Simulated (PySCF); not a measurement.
Species: W2O6 started as a ring, charge 0, multiplicity 1, gas phase. Level: TPSSh-D3(BJ)/def2-SVP // PBE-D3(BJ)/def2-SVP (PySCF). The multiplicity was assumed; other spin states weren't computed. def2 core potentials replace the inner electrons of W. 1 Ha = 27.2114 eV.

Relaxed geometry of the parent:
```xyz
8

W      1.4549     0.0014    -0.0001
W     -1.4549    -0.0014     0.0001
O     -0.0013     1.2873     0.0021
O      0.0014    -1.2873    -0.0021
O      2.4492    -0.0001     1.4095
O      2.4489     0.0044    -1.4099
O     -2.4489    -0.0044     1.4099
O     -2.4492     0.0001    -1.4095
```

```tsv
state (all at the geometry of the parent)	total energy (Ha)
parent, N electrons	-585.50028
N − 1 electrons	-585.08719
N + 1 electrons	-585.62169
```

The lowest singlet excitation (Tamm–Dancoff, same level and geometry) is 2.90 eV; the HOMO lies at -8.95 eV against the vacuum level. Excitations are Tamm–Dancoff values on a coarser integration grid. The basis has no diffuse functions, so Rydberg states are missing or too high.

**Question.** Work out the vertical ionisation energy, the vertical electron affinity and the fundamental gap. How much is the lowest singlet exciton bound, and how far is −ε(HOMO) from the ionisation energy?

**Answer.** IE = E(N − 1) − E(N) = 0.41309 Ha = 11.24 eV. EA = E(N) − E(N + 1) = 0.12141 Ha = 3.30 eV. Both are measured against an electron at rest far away. Fundamental gap IE − EA = 7.94 eV. The basis has no diffuse functions, which puts the anion too high, so the affinity is too small and the gap too large. Exciton binding = fundamental gap − S1 = 7.94 − 2.90 = 5.04 eV for the lone molecule; screening in a film lowers it. IE − (−ε(HOMO)) = 11.24 − 8.95 = 2.29 eV, which is zero for the exact functional.
